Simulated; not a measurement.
The numbers below are computed, except where a source is named.
He II, 1 electrons, occupied as 2p1 (not the ground configuration).

Code: a radial shooting solver on a logarithmic mesh with Libxc functionals. Model: scalar-relativistic Kohn-Sham, revPBE, spin-unpolarised, spherical densities, finite nucleus; Gaussian nuclear charge, rms radius 1.6755 fm; without spin polarisation the odd electron is poorly described.

Energy parts (eV):
total: -13.173
kinetic: 12.890
electron-nucleus: -26.484
Hartree: 4.813
exchange-correlation: -4.392

Orbitals (lengths in bohr, moments of r in powers of bohr):
| orbital | occ. | eigenvalue (eV) | <r^2> |
|---|---|---|---|
| 2p | 1 | -9.5517 | 7.962 |

The highest occupied level is 2p at -9.552 eV. Summed over all electrons, <r^2> = 7.962 bohr^2, which gives a Langevin (diamagnetic) susceptibility term of -6.31 x 10^-6 cm^3/mol.

Cost: the run behind this took 0.03 s on one thread (processor not recorded).
